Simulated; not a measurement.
Input file:

```yaml
crystal:
  periodic: [false, false, false]
  atoms:
    - { symbol: B, position_ang: [0.0, 0.0, 0.0] }
    - { symbol: F, position_ang: [0.0, 0.0, 1.67] }
    - { symbol: F, position_ang: [1.1431, 0.0, -0.66] }
    - { symbol: F, position_ang: [-1.1431, 0.0, -0.66] }
    - { symbol: Cl, position_ang: [0.0903, -2.0478, 0.6811] }
    - { symbol: H, position_ang: [0.047, -1.0669, 1.6505] }
basis:
  gaussian: { orbitals: def2-SVP }
hamiltonian:
  xc: pbe0
  dispersion: d4
relax:
  f_tol: 0.15
  max_steps: 25
  restrain:
    - { distance: [0, 4], at: 3.06, k: 30.0 }
    - { distance: [5, 1], at: 2.12, k: 30.0 }
    - { distance: [0, 1], at: 1.32, k: 30.0 }
    - { distance: [5, 4], at: 1.37, k: 30.0 }
```

Run as:

```bash
$ dft run input.yaml --threads 1 --pin off --max-ram 2048MiB --backend cpu --events-out ev --progress --plain --runs-dir out
```

Hardware: 1 thread of Arm Neoverse V1 (shared host).

Task: Roughly how long does this run take, and how much memory?

Result: 25 s, with a peak of 0.15 GiB, for 8 ionic steps.
